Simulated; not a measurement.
Reactions of `C[SiH2][SiH](N)Cl`.

Program: an electronic-structure code. Geometries: PBE0-D4/def2-TZVP. ΔE: electronic, gas phase. CCSD(T)/CBS is the MP2 limit (def2-TZVPP, def2-QZVPP) plus CCSD(T) − MP2 in def2-TZVPP, frozen cores. This one scheme is used for every species, atoms too. For atomizations the MP2-based limit and the directly extrapolated one differ by several kJ/mol either way, and by 10 to 25 for some Ge, Se and Sn compounds, so smaller differences from it don't rank the levels. No spin–orbit coupling; open shells (•) take unrestricted orbitals. Spin–orbit coupling would lower the free atoms: a little for C, Cl, Si. Bonds to V, Zn are less sure, by a few kJ/mol each and by 10 to 20 or more in all where they break to atoms, as the def2 sets lack core-valence functions. Scalar relativity is left out up to krypton. Each species was taken in one conformer, which may not be the lowest. Close contacts that the SMILES don't draw, and that count in the energies: S···Al 2.52 Å in `[AlH2][SiH2]CS[SiH3]`.

```csv
reaction,CCSD/CBS(def2) (kJ/mol),CCSD(T)/CBS(def2) (kJ/mol)
`C[SiH2][SiH](N)Cl` + `C[BH][AlH][F]` → `C[BH][AlH][SiH2]C` + `N[SiH](F)Cl`,36,37
`C[SiH2][SiH](N)Cl` → `CN([SiH3])[SiH2]Cl`,23,25
`C[SiH2][SiH](N)Cl` + `N=C(O)F` → `N=C(F)[SiH](N)Cl` + `C[SiH2]O`,-114,-113
`C[SiH2][SiH](N)Cl` + `C[NH][ZnH]` → `C[SiH2][NH][ZnH]` + `C[SiH](N)Cl`,-174,-173
`C[SiH2][SiH](N)Cl` + `[AlH3]` → `C[SiH2][SiH]([AlH2])Cl` + NH₃,53,51
`C[SiH2][SiH](N)Cl` + `[CH3][V](=[O])([F])[Cl]` → `C[SiH2][SiH](C)Cl` + `[NH2][V](=[O])([F])[Cl]`,-21,-34
`C[SiH2][SiH](N)Cl` → `C[Si](N)([SiH3])Cl`,-9,-10
`C[SiH2][SiH](N)Cl` + `[AlH2][SiH2]CS[SiH3]` → `C[SiH2][SiH]([AlH2])Cl` + `N[SiH2]CS[SiH3]`,40,45
`C[SiH2][SiH](N)Cl` → C• + Cl• + 8 H• + N• + 2 Si•,4357,4410
`C[SiH2][SiH](N)Cl` → `C[SiH2]N[SiH2]Cl`,-65,-63
```

Largest T1 diagnostic: 0.032, for `[NH2][V](=[O])([F])[Cl]`, so its coupled-cluster energy is less sure.

Wall times of runs on species here (4 to 15 atoms): PBE0-D4/def2-TZVPP single point (21 runs), 0.35 to 11 s each on 2 to 4 threads, plus one NVIDIA H100 GPU for 2 of the runs; PBE0-D4/def2-TZVP vibrational analysis (16 runs), 6 s to 4.2 min each on 2 to 4 threads, plus one NVIDIA H100 GPU for one of the runs. They ran on various AMD EPYC, Arm Neoverse and Intel Xeon processors (where recorded). Some hosts and some GPUs were shared, and the program was a development build.
